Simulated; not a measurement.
Values are calculated unless marked as measured or tabulated.
Correlation energies from several functionals, in hartree. Species: Ne [Ne]; Rf4+ [Rn] 5f14; Cn [Rn] 5f14 6d10 7s2; Cm+ [Rn] 5f7 7s2; Re [Xe] 4f14 5d5 6s2. Code: a radial shooting solver on a logarithmic mesh with Libxc functionals. Model: non-relativistic Kohn-Sham, PBE, spin-polarised, spherical densities, point nucleus. Every spin shell is full or empty, so the densities are truly spherical. Functionals are evaluated on that one density, not self-consistently.

\begin{tabular}{lrrrrr}
functional & Ne & Rf4+ & Cn & Cm+ & Re \\ \hline
PW92 & -0.74030 & -11.044 & -12.205 & -10.091 & -7.6678 \\
VWN5 & -0.74387 & -11.087 & -12.251 & -10.130 & -7.7000 \\
PZ & -0.73766 & -11.058 & -12.223 & -10.095 & -7.6677 \\
Wigner & -0.51481 & -5.4703 & -6.0869 & -5.0573 & -3.9486 \\
PBEsol & -0.40839 & -7.3985 & -8.2425 & -6.7100 & -5.0207 \\
LYP & -0.38302 & -5.6493 & -6.2578 & -5.1890 & -3.9926 \\
P86 & -0.38520 & -7.4388 & -8.2945 & -6.7472 & -5.0398 \\
PW91 & -0.37838 & -7.1181 & -7.9250 & -6.4404 & -4.8066 \\
AM05 & -0.66533 & -10.471 & -11.581 & -9.5430 & -7.2157 \\
OP (B88) & -0.37738 & -5.5863 & -6.1745 & -5.0955 & -3.8993 \\
TPSS & -0.35036 & -6.6501 & -7.4158 & -6.0098 & -4.4725 \\
revTPSS & -0.36123 & -6.6931 & -7.4677 & -6.0572 & -4.5136 \\
SCAN & -0.34404 & -6.7086 & -7.4755 & -6.0830 & -4.5381 \\
B95 & -0.38777 & -8.3555 & -9.2860 & -7.5208 & -5.5422 \\
\end{tabular}

Run times: 5 timed runs behind this needed 0.16 to 0.54 s of wall time each (median 0.47 s), on one thread of Arm Neoverse N1. The hosts were shared with other jobs.
